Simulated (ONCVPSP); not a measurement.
## Scattering properties, ONCV potential for thallium

- Element: Tl (Z = 81)
- Generator: ONCVPSP 4.0.1
- Type: optimised norm-conserving Vanderbilt (ONCV)
- Functional: LDA (Perdew-Wang 92)
- Relativity: fully relativistic
- Frozen core: [Kr] 4d10 4f14
- Valence charge: 21
- Reference configuration: 5s2 5p6 5d10 6s1.5 6p1.5
- Partial waves: 5s+6s: rc 1.55 bohr, ncon 4, nbas 7, qcut 8.9 1/bohr, 2 projectors; 5p+6p: rc 1.90 bohr, ncon 4, nbas 8, qcut 6.8 1/bohr, 2 projectors; 5d: rc 1.55 bohr, ncon 4, nbas 9, qcut 10.4 1/bohr, local
- Local potential: the d channel
- Core correction: Teter function, fcfact 1.5, rcfact 1.7

Open shells are filled in proportion to 2j + 1.

The phase is arctan(r·R′/R) of the radial function R(r), unwrapped; energies in Ha, scanned from -6 to 5 Ha. A pole is an energy at which the radial function vanishes at the test radius. The pseudo phase is shifted by a multiple of π to meet the all-electron one at the reference energy, and phase errors are pseudo minus all-electron; the curves can meet again beyond the range given. Levels narrower than the energy grid can be missing from the lists of poles.

```csv
channel,radius (bohr),reference energy (Ha),"poles, all-electron","poles, pseudo",unbroken range about the reference energy with phases within 0.05 rad,phase error 1 Ha above the reference energy (rad)
s,1.57,-0.38,-4.57,-4.57,the whole range,-0.003
p3/2,1.93,-0.10,"-2.47, 4.30","-2.47, 4.22",the whole range,-0.001
p1/2,1.93,-0.14,"-3.30, 3.52","-3.30, 3.48",the whole range,-0.000
d5/2,1.57,-0.57,0.94,0.83,-1.0 to 2.8,-0.016
d3/2,1.57,-0.66,0.73,0.83,-0.7 to 3.7,+0.019
```

The potential misses its own reference levels by up to 1.4 eV, so it is not fit for use.

Phases in the d5/2 channel:

| E (Ha) | all-electron | pseudo |
| --- | --- | --- |
| -5.96 | 1.320 | 1.319 |
| -5.40 | 1.300 | 1.299 |
| -4.84 | 1.274 | 1.272 |
| -4.28 | 1.240 | 1.238 |
| -3.72 | 1.192 | 1.189 |
| -3.16 | 1.119 | 1.113 |
| -2.60 | 0.993 | 0.983 |
| -2.04 | 0.729 | 0.705 |
| -1.48 | 0.068 | 0.007 |
| -0.92 | -0.833 | -0.879 |
| -0.36 | -1.253 | -1.276 |
| 0.20 | -1.438 | -1.454 |
| 0.76 | -1.544 | -1.560 |
| 1.32 | -1.621 | -1.639 |
| 1.88 | -1.687 | -1.711 |
| 2.44 | -1.756 | -1.791 |
| 3.00 | -1.840 | -1.901 |
| 3.56 | -1.964 | -2.087 |
| 4.12 | -2.184 | -2.494 |
| 4.68 | -2.665 | -3.346 |

Cost: the ONCVPSP run behind this needed 4.8 s on one thread (processor not recorded).
